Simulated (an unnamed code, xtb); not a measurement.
System: CH$_{2}$Br$_{2}$, net charge 0, singlet state. SMILES: BrCBr

Atoms: Br1, C2, Br3, H4, H5. Bonds: Br1-C2, C2-Br3, C2-H4, C2-H5.

Optimised bond lengths (Å) and angles (degrees) at several levels: GFN1-xTB with xtb; SVWN5/def2-TZVP with the unnamed code; PBE/def2-TZVP with the unnamed code; r2SCAN/def2-TZVP with the unnamed code; wB97X-V/def2-TZVP with the unnamed code.

```json
[
 {"coordinate": "Br1-C2", "GFN1-xTB": "1.946", "SVWN5/def2-TZVP": "1.914", "PBE/def2-TZVP": "[?]", "r2SCAN/def2-TZVP": "1.936", "wB97X-V/def2-TZVP": "1.920"},
 {"coordinate": "C2-Br3", "GFN1-xTB": "1.946", "SVWN5/def2-TZVP": "1.914", "PBE/def2-TZVP": "[?]", "r2SCAN/def2-TZVP": "1.936", "wB97X-V/def2-TZVP": "1.920"},
 {"coordinate": "C2-H4", "GFN1-xTB": "1.083", "SVWN5/def2-TZVP": "1.095", "PBE/def2-TZVP": "[?]", "r2SCAN/def2-TZVP": "1.084", "wB97X-V/def2-TZVP": "1.085"},
 {"coordinate": "Br1-C2-Br3", "GFN1-xTB": "113.0", "SVWN5/def2-TZVP": "113.8", "PBE/def2-TZVP": "[?]", "r2SCAN/def2-TZVP": "113.9", "wB97X-V/def2-TZVP": "113.3"},
 {"coordinate": "Br1-C2-H4", "GFN1-xTB": "108.4", "SVWN5/def2-TZVP": "107.8", "PBE/def2-TZVP": "[?]", "r2SCAN/def2-TZVP": "107.6", "wB97X-V/def2-TZVP": "108.0"}
]
```

Q: What belongs in the gaps?

A: 
- Br1-C2, PBE/def2-TZVP: 1.944
- C2-Br3, PBE/def2-TZVP: 1.944
- C2-H4, PBE/def2-TZVP: 1.091
- Br1-C2-Br3, PBE/def2-TZVP: 114.2
- Br1-C2-H4, PBE/def2-TZVP: 107.5
